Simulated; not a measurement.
Cn, configuration [Rn] 5f14 6d10 7s1 7p1 (a chosen configuration; the ground configuration is not known).

All-electron calculation, Dirac Kohn-Sham, LDA (Slater exchange, Perdew-Wang correlation), spin-unpolarised, spherical densities, point nucleus; open shells fill j = l - 1/2 first. Program: a radial shooting solver on a logarithmic mesh with Libxc functionals.

Energy parts (Ry):
part                        energy
total                  -95001.0728
kinetic                139107.7032
electron-nucleus      -266568.5090
Hartree                 33825.0357
exchange-correlation    -1365.3027

Orbitals (lengths in bohr, moments of r in powers of bohr; <r^-3> diverges for s and p1/2; r(max) is where P^2 peaks):
orbital,occ.,eigenvalue (Ry),<r^4>,<r^-3>,<1/r>,r(max)
1s1/2,2,-14172.09,6.085e-08,-,192.3,0.005193
2s1/2,2,-2880.187,7.308e-06,-,51.40,0.03438
2p1/2,2,-2788.941,3.867e-06,-,50.96,0.02250
2p3/2,4,-1988.110,0.00001174,74030,28.74,0.03459
3s1/2,2,-770.3802,0.0002653,-,17.84,0.09926
3p1/2,2,-730.1824,0.0002164,-,17.64,0.09055
3p3/2,4,-536.4934,0.0004815,20120,11.71,0.1140
3d3/2,4,-480.4150,0.0002894,3647,11.61,0.08611
3d5/2,6,-447.5440,0.0003537,2426,10.75,0.09181
4s1/2,2,-219.4738,0.005003,-,7.538,0.2201
4p1/2,2,-200.6634,0.004868,-,7.385,0.2150
4p3/2,4,-145.5015,0.009687,5891,5.370,0.2580
4d3/2,4,-118.2741,0.009168,1046,5.205,0.2439
4d5/2,6,-109.4339,0.01080,669.9,4.896,0.2549
4f5/2,6,-73.66994,0.008837,182.4,4.685,0.2081
4f7/2,8,-71.07026,0.009534,165.1,4.570,0.2128
5s1/2,2,-56.69929,0.07251,-,3.469,0.4386
5p1/2,2,-48.46981,0.08001,-,3.340,0.4436
5p3/2,4,-32.62524,0.1588,1683,2.557,0.5246
5d3/2,4,-21.23861,0.2107,269.6,2.354,0.5422
5d5/2,6,-19.01642,0.2510,168.8,2.226,0.5650
6s1/2,2,-10.14122,1.279,-,1.530,0.8707
6p1/2,2,-7.23134,1.741,-,1.407,0.9169
5f5/2,6,-5.61475,0.5561,33.76,1.851,0.6086
5f7/2,8,-5.15014,0.6162,29.97,1.802,0.6212
6p3/2,4,-3.96618,4.247,321.8,1.070,1.114
6d3/2,4,-0.84870,18.01,30.69,0.7901,1.345
7s1/2,1,-0.78642,68.86,-,0.5342,2.050
6d5/2,6,-0.61021,27.41,17.26,0.7217,1.433
7p1/2,1,-0.26988,251.9,-,0.4020,2.507
7p3/2,0,-0.08636,1430,13.43,0.2647,3.612

The highest occupied level is 7p1/2 at -3.672 eV. Summed over all electrons, <r^2> = 82.43 bohr^2, which gives a Langevin (diamagnetic) susceptibility term of -65.3 x 10^-6 cm^3/mol.

Time and hardware: the run behind this took 0.33 s of wall time on one thread (processor not recorded).
